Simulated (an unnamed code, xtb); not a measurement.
One start, two levels: C2H4Ga2 (intended: SMILES [GaH2][C]#[C][GaH2]), every atom displaced at random, sigma 0.10 A.

```xyz
8

Ga    -0.1612     2.2596    -0.8883
C      0.2701     0.6016    -0.2710
C      0.3253    -0.4363     0.2217
Ga     0.6553    -2.1597     0.9303
H      0.5305     2.8538    -2.1488
H     -1.7618     2.6824    -1.0214
H     -0.7526    -3.4283     0.5224
H      0.8943    -2.3731     2.6550
```
Charge 0, spin multiplicity 1.

With GFN2-xTB (xtb) the first stationary point (minimum) lies 34.9 kcal/mol below the start; the intended bonds are there.

**Question.** What does PBE0/def2-TZVP, restricted (unnamed code) give from the same start?

**Answer.** The same connectivity: the first stationary point (minimum) lies 53.0 kcal/mol below the start; the intended bonds are there; point group D2d.
Distances (Å): Ga1–C2 1.915, Ga1–H5 1.561, Ga1–H6 1.560, C2–C3 1.222, C3–Ga4 1.915, Ga4–H7 1.561, Ga4–H8 1.561; angles (°): C2–Ga1–H5 118.2, C2–Ga1–H6 118.2, H5–Ga1–H6 123.7, Ga1–C2–C3 180.0, C2–C3–Ga4 180.0, C3–Ga4–H7 118.2, C3–Ga4–H8 118.2, H7–Ga4–H8 123.6.  Bonds are judged by distance (1.2 times the sum of covalent radii, 1.32 for bridging hydrogen, 1.5 where pieces are held stiffly; atoms across a flat four-ring of two O, N, S or halogen bridges, and doubly bridged s-block atoms, are not joined).
